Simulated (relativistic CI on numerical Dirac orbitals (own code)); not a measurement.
# Level scheme of Th³³⁺

Computed by Dirac-Coulomb-Breit CI, orbitals from a KLI potential per configuration, model QED (radiative potential, 1s self-energy scaled to tabulated hydrogen-like ionisation energies), unscaled Slater integrals (own radial code, finite nucleus).

Configuration list (outside the closed core [Ar] 3d10): 4s²4p⁶4d¹⁰4f¹¹, 4s²4p⁶4d¹⁰4f¹⁰5s, 4s²4p⁶4d⁹4f¹², 4s²4p⁶4d¹⁰4f⁹5s², 4s²4p⁶4d¹⁰4f¹⁰5p, 4s²4p⁶4d⁸4f¹³, 4s²4p⁵4d¹⁰4f¹², 4s²4p⁶4d¹⁰4f¹⁰5d, 4s4p⁶4d¹⁰4f¹², 4s²4p⁴4d¹⁰4f¹³, 4s²4p⁵4d⁹4f¹³, 4p⁶4d¹⁰4f¹³, 4s4p⁶4d⁹4f¹³, 4s4p⁶4d¹⁰4f¹¹5s, 4s4p⁵4d¹⁰4f¹³, 4s4p⁶4d¹⁰4f¹¹6s. Levels of other configurations are missing.

The lowest level is 4s²4p⁶4d¹⁰4f¹¹ ⁴I°15/2, with 85 % of that term; Hund's rules for 4s²4p⁶4d¹⁰4f¹¹ give ⁴I° with J = 15/2, in agreement.

| No. | Configuration | Term | J | E (cm⁻¹) | % | Landé g |
| --- | --- | --- | --- | --- | --- | --- |
| 1 | 4s²4p⁶4d¹⁰4f¹¹ | ⁴I° | 15/2 | 0 | 85 | 1.175 |
| 2 | 4s²4p⁶4d¹⁰4f¹¹ | ²G° | 9/2 | 33871 | 44 | 1.143 |
| 3 | 4s²4p⁶4d¹⁰4f¹¹ | ²H° | 11/2 | 44387 | 54 | 1.120 |
| 4 | 4s²4p⁶4d¹⁰4f¹¹ | ²P° | 3/2 | 53407 | 38 | 1.222 |
| 5 | 4s²4p⁶4d¹⁰4f¹¹ | ⁴I° | 13/2 | 73867 | 95 | 1.096 |
| 6 | 4s²4p⁶4d¹⁰4f¹¹ | ²D° | 5/2 | 89313 | 56 | 1.140 |
| 7 | 4s²4p⁶4d¹⁰4f¹¹ | ²H° | 9/2 | 103698 | 36 | 1.011 |
| 8 | 4s²4p⁶4d¹⁰4f¹¹ | ⁴F° | 7/2 | 107300 | 37 | 1.176 |
| 9 | 4s²4p⁶4d¹⁰4f¹¹ | ⁴G° | 11/2 | 112966 | 48 | 1.126 |
| 10 | 4s²4p⁶4d¹⁰4f¹¹ | ⁴F° | 7/2 | 117372 | 40 | 1.064 |
| 11 | 4s²4p⁶4d¹⁰4f¹¹ | ⁴S° | 3/2 | 120340 | 49 | 1.292 |
| 12 | 4s²4p⁶4d¹⁰4f¹¹ | ²K° | 15/2 | 126534 | 70 | 1.060 |
| 13 | 4s²4p⁶4d¹⁰4f¹¹ | ⁴G° | 9/2 | 135098 | 67 | 1.163 |
| 14 | 4s²4p⁶4d¹⁰4f¹¹ | ²D° | 5/2 | 144964 | 46 | 1.162 |
| 15 | 4s²4p⁶4d¹⁰4f¹¹ | ²P° | 1/2 | 149879 | 83 | 0.550 |
| 16 | 4s²4p⁶4d¹⁰4f¹¹ | ²I° | 13/2 | 156812 | 54 | 1.007 |
| 17 | 4s²4p⁶4d¹⁰4f¹¹ | ²H° | 11/2 | 163138 | 55 | 1.020 |
| 18 | 4s²4p⁶4d¹⁰4f¹¹ | ⁴D° | 3/2 | 165556 | 33 | 0.977 |
| 19 | 4s²4p⁶4d¹⁰4f¹¹ | ⁴G° | 5/2 | 168788 | 42 | 0.854 |
| 20 | 4s²4p⁶4d¹⁰4f¹¹ | ⁴D° | 7/2 | 169281 | 70 | 1.304 |
| 21 | 4s²4p⁶4d¹⁰4f¹¹ | ²I° | 11/2 | 171392 | 29 | 1.032 |
| 22 | 4s²4p⁶4d¹⁰4f¹¹ | ²L° | 17/2 | 172935 | 100 | 1.054 |
| 23 | 4s²4p⁶4d¹⁰4f¹¹ | ⁴I° | 9/2 | 182319 | 43 | 0.965 |
| 24 | 4s²4p⁶4d¹⁰4f¹¹ | ²H° | 9/2 | 203186 | 72 | 0.959 |
| 25 | 4s²4p⁶4d¹⁰4f¹¹ | ²G° | 7/2 | 207554 | 51 | 0.964 |
| 26 | 4s²4p⁶4d¹⁰4f¹¹ | ²D° | 5/2 | 211028 | 42 | 1.026 |
| 27 | 4s²4p⁶4d¹⁰4f¹¹ | ²P° | 3/2 | 215580 | 28 | 1.114 |
| 28 | 4s²4p⁶4d¹⁰4f¹¹ | ²K° | 13/2 | 222736 | 51 | 1.000 |
| 29 | 4s²4p⁶4d¹⁰4f¹¹ | ²D° | 3/2 | 243458 | 40 | 0.998 |
| 30 | 4s²4p⁶4d¹⁰4f¹¹ | ²L° | 15/2 | 245850 | 83 | 0.958 |
| 31 | 4s²4p⁶4d¹⁰4f¹¹ | ²G° | 7/2 | 247780 | 63 | 0.963 |
| 32 | 4s²4p⁶4d¹⁰4f¹¹ | ⁴D° | 5/2 | 249584 | 43 | 1.094 |
| 33 | 4s²4p⁶4d¹⁰4f¹¹ | ⁴D° | 1/2 | 252256 | 83 | 0.103 |
| 34 | 4s²4p⁶4d¹⁰4f¹¹ | ²F° | 7/2 | 255240 | 59 | 1.087 |
| 35 | 4s²4p⁶4d¹⁰4f¹¹ | ²H° | 11/2 | 258156 | 52 | 1.020 |
| 36 | 4s²4p⁶4d¹⁰4f¹¹ | ²H° | 9/2 | 264701 | 46 | 0.930 |
| 37 | 4s²4p⁶4d¹⁰4f¹¹ | ²F° | 5/2 | 300309 | 80 | 0.899 |
| 38 | 4s²4p⁶4d¹⁰4f¹¹ | ²G° | 9/2 | 306964 | 76 | 1.067 |
| 39 | 4s²4p⁶4d¹⁰4f¹¹ | ²D° | 3/2 | 321860 | 59 | 0.900 |
| 40 | 4s²4p⁶4d¹⁰4f¹¹ | ²F° | 5/2 | 371690 | 76 | 0.876 |
| 41 | 4s²4p⁶4d¹⁰4f¹¹ | ²F° | 7/2 | 388547 | 88 | 1.123 |
| 42 | 4f¹⁰(5I)5s | ⁶I | 17/2 | 1452616 | 68 | 1.246 |
| 43 | 4f¹⁰(5I)5s | ⁴I | 15/2 | 1472253 | 43 | 1.147 |
| 44 | 4f¹⁰(3G)5s | ⁴G | 11/2 | 1503852 | 46 | 1.275 |
| 45 | 4f¹⁰(3P)5s | ⁴P | 5/2 | 1515995 | 27 | 1.412 |

Energies count from the lowest computed level; ° marks odd parity. Percentages are summed over parent terms; the parents shown are those of the largest component, closed shells are left out there.

The mean weight of the leading LS term, summed over parents, in these 45 levels is 57 %, and that of the leading jj configuration (from the same eigenvectors) 87 %, so jj coupling describes them better and the LS labels are nominal.

At this charge energies of transitions that change n are usually good to better than 1 %, and those within a shell (Δn = 0) to a few per cent. Terms inside the open d or f shell come out 10 to 20 % too wide with unscaled integrals.

LS names give the leading component of a level, which can be under half, so a name can repeat, a term be missing and a line seem to break the LS rules.

The calculation behind this took 1.5 s on one thread (processor not recorded).
